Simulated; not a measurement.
Reaction (formal hydrolysis of a C–O bond): `C=CC(=O)OCC` + H₂O → `C=CC(=O)O` + ethanol

Calculated with an electronic-structure code (gas phase, PBE0-D4/def2-TZVP geometries, no zero-point term in ΔE). CCSD(T)/CBS is the MP2 limit (def2-TZVPP, def2-QZVPP) plus CCSD(T) − MP2 in def2-TZVPP, frozen cores. This one scheme is used for every species. Each species was taken in one conformer, which may not be the lowest.

`C=CC(=O)OCC`:

Cartesian coordinates in Å:
```
C 2.163 -1.710 -1.402
C 1.811 -0.654 -0.683
C 0.472 -0.579 -0.060
O -0.383 -1.424 -0.141
O 0.334 0.567 0.620
C -0.928 0.774 1.267
C -1.946 1.356 0.316
H 1.467 -2.531 -1.538
H 3.139 -1.782 -1.864
H 2.476 0.187 -0.522
H -1.273 -0.176 1.678
H -0.708 1.462 2.084
H -2.168 0.653 -0.488
H -2.874 1.566 0.852
H -1.582 2.290 -0.118
```

H₂O:

Cartesian coordinates in Å:
```
O 0.125 -0.005 0.369
H 0.055 -0.748 -0.235
H -0.180 0.753 -0.133
```

`C=CC(=O)O`:

Z-matrix (Å, degrees):
```
C
C 1 1.327
H 1 1.084 2 121.1
H 1 1.083 2 121.2 3 -180.0
C 2 1.474 1 124.1 3 180.0
H 2 1.083 1 122.2 3 -0.0
O 5 1.345 2 113.8 1 0.0
O 5 1.204 2 123.7 1 -180.0
H 7 0.967 5 106.1 2 -180.0
```

`CCO`:

Z-matrix (Å, degrees):
```
C
C 1 1.513
H 1 1.092 2 110.6
H 1 1.093 2 110.8 3 120.4
H 1 1.095 2 111.1 3 -120.1
O 2 1.413 1 112.9 3 56.8
H 2 1.099 1 110.2 3 -178.8
H 2 1.093 1 110.3 3 -60.9
H 6 0.961 2 108.2 1 58.8
```

| species | MP2/def2-TZVPP energy (Eh) |
| --- | --- |
| `C=CC(=O)OCC` | -345.13918 |
| H₂O | -76.32349 |
| `C=CC(=O)O` | -266.70618 |
| `CCO` | -154.74878 |

Question: Work out ΔE.

Answer: ΔE = (-266.70618) + (-154.74878) − (-345.13918) − (-76.32349) = 0.00771 Eh = +4.8 kcal/mol. CCSD(T)/CBS gives +4.7 kcal/mol.

Largest T1 diagnostic among the species: 0.015.

The D4 term adds +1.8 kcal/mol with B3LYP and +1.1 kcal/mol with PBE0; it sums over pairs of atoms, weighted by their polarisabilities, and B3LYP, whose exchange is more repulsive, gets the larger term. In def2-TZVPP, CCSD(T) changes the Hartree–Fock value by +3.0 kcal/mol (the triples alone add +0.6 kcal/mol) and MP2 changes it by +3.6 kcal/mol.

B3LYP here is the variant with VWN-RPA as its local correlation; programs differ in this.

Wall-clock times of runs on species here (3 to 15 atoms): PBE0-D4/def2-TZVPP single point (4 runs), 0.2 to 2.4 s each on 2 to 4 threads, plus one NVIDIA H100 GPU for one of the runs; MP2/def2-QZVPP single point (3 runs), 4.9 to 15 s each on 2 to 4 threads, plus one NVIDIA H100 GPU for one of the runs; PBE0-D4/def2-TZVP relaxation (4 runs), 0.8 to 18 s each on 2 to 4 threads, plus one NVIDIA H100 GPU for one of the runs; PBE0-D4/def2-TZVP vibrational analysis (3 runs), 0.8 to 63 s each on 2 to 4 threads. They ran on AMD EPYC 7R13 or AMD EPYC 9R45 (where recorded). Some hosts and some GPUs were shared with other jobs. The program was a development build.
